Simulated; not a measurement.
Results of a calculation; reference values are marked as such.
Species: Am XVI. Configuration: [Hg]. Level of theory: Dirac Kohn-Sham, PBE, spin-unpolarised, spherical densities, point nucleus (a radial shooting solver on a logarithmic mesh with Libxc functionals).

Normalised radial functions P(r) = r R(r) (large component), r in bohr:

r           5s1/2    6s1/2
0.001071   0.1763   0.0970
0.001237   0.1916   0.1054
0.001417   0.2065   0.1136
0.001637   0.2228   0.1225
0.00189    0.2392   0.1315
0.002165   0.2544   0.1399
0.002501   0.2699   0.1484
0.002865   0.2834   0.1558
0.003309   0.2956   0.1626
0.003821   0.3048   0.1676
0.004378   0.3097   0.1703
0.005056   0.3096   0.1702
0.005839   0.3025   0.1663
0.00669    0.2879   0.1582
0.007726   0.2625   0.1442
0.008852   0.2276   0.1250
0.01022    0.1779   0.0976
0.01181    0.1143   0.0626
0.01353    0.0417   0.0226
0.01562   -0.0470  -0.0262
0.0179    -0.1387  -0.0767
0.02067   -0.2385  -0.1316
0.02387   -0.3327  -0.1833
0.02735   -0.4061  -0.2235
0.03158   -0.4543  -0.2496
0.03648   -0.4580  -0.2511
0.04179   -0.4091  -0.2236
0.04826   -0.2947  -0.1599
0.05529   -0.1295  -0.0682
0.06386    0.0909   0.0535
0.07375    0.3265   0.1829
0.08449    0.5201   0.2880
0.09758    0.6409   0.3513
0.1127     0.6248   0.3371
0.1291     0.4580   0.2391
0.1491     0.1335   0.0545
0.1708    -0.2553  -0.1615
0.1973    -0.6486  -0.3713
0.2278    -0.8941  -0.4864
0.261     -0.8923  -0.4529
0.3015    -0.6035  -0.2512
0.3454    -0.1053   0.0561
0.3989     0.5318   0.4065
0.4606     1.1088   0.6537
0.5278     1.4608   0.6912
0.6095     1.5566   0.4794
0.7039     1.3896   0.0535
0.8064     1.0801  -0.4312
0.9314     0.7125  -0.8782
1.067      0.4161  -1.1211
1.232      0.1996  -1.1379
1.423      0.0795  -0.9482
1.63       0.0275  -0.6745
1.883      0.0071  -0.3919
2.175      0.0014  -0.1856
2.491      0.0002  -0.0745
2.877      0.0000  -0.0221
3.297      0.0000  -0.0054
3.807      0.0000  -0.0009

5s1/2: eigenvalue -619.68 eV, 4 radial nodes at r = 0.0145, 0.0603, 0.156, 0.354 bohr, <r> = 0.620 bohr, 90 % of the charge inside 0.871 bohr. 6s1/2: eigenvalue -280.02 eV, 5 radial nodes at r = 0.0145, 0.0601, 0.154, 0.338, 0.715 bohr, <r> = 1.18 bohr, 90 % of the charge inside 1.63 bohr.

The calculation behind this took 0.26 s on one thread of Arm Neoverse N1. The host was shared with other jobs, which can slow a run.
